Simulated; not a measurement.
Q: All-electron atom: neutral oganesson in [Rn] 5f14 6d10 7s2 7p6 (a chosen configuration; the ground configuration is not known). All-electron calculation, scalar-relativistic Kohn-Sham, LDA (Slater exchange, VWN5 correlation), spin-polarised, spherical densities, point nucleus. Program: a radial shooting solver on a logarithmic mesh with Libxc functionals. Some entries of the table are withheld. Estimate them.

orbital,occ.,eigenvalue (hartree),<r> (bohr)
1s,2,-8301.061,0.008648
2s,2,-1741.199,0.03657
2p,6,-1231.617,0.03878
3s,2,-472.5535,0.09664
3p,6,-338.1139,(1)
3d,10,-269.5973,0.1015
4s,2,-139.1754,0.2064
4p,6,-95.98144,0.2388
4d,10,-70.00501,0.2471
4f,14,-46.98344,0.2331
5s,2,-38.61212,0.4033
5p,6,(2),0.4782
5d,10,-14.36691,0.5355
6s,2,-8.33952,(3)
5f,14,-5.68047,0.6116
6p,6,-4.11610,(4)
6d,10,-1.32796,1.301
7s,2,-1.06132,1.770
7p,6,(5),2.696

A: 
(1) 3p <r> (bohr): 0.1093
(2) 5p eigenvalue (hartree): -24.04260
(3) 6s <r> (bohr): 0.7951
(4) 6p <r> (bohr): 1.000
(5) 7p eigenvalue (hartree): -0.26786

Run time: the calculation behind this needed 0.42 s of wall time on one thread (processor not recorded).
